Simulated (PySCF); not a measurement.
All values below come from PBE-D3(BJ)/def2-TZVP // CAM-B3LYP-D3(BJ)/def2-TZVP in PySCF. Gas-phase values, no solvent. One relaxed conformer stands for a flexible species; it need not be the lowest. Excitations are Tamm–Dancoff values on a coarser integration grid. The basis has no diffuse functions, so Rydberg states are missing or too high.

Reference species (SMILES): `C=CN=B` (neutral, multiplicity 1).

* **HOMO**: -5.86 eV
* **brightest of the four lowest singlets (TDA)**: 5.68 eV
* **S1–T1 gap (TDA)**: 1.83 eV
* **HOMO–LUMO gap**: 4.34 eV

Changed species: `BN=C=C`.

**Question.** What does the change do to the HOMO, brightest of the four lowest singlets (TDA), S1–T1 gap (TDA) and HOMO–LUMO gap?

**Answer.** the HOMO drops by 0.15 eV, to -6.01 eV; the brightest of the four lowest singlets (TDA) falls by 0.40 eV, to 5.28 eV; the S1–T1 gap (TDA) drops by 0.48 eV, to 1.35 eV; the HOMO–LUMO gap falls by 0.43 eV, to 3.91 eV.
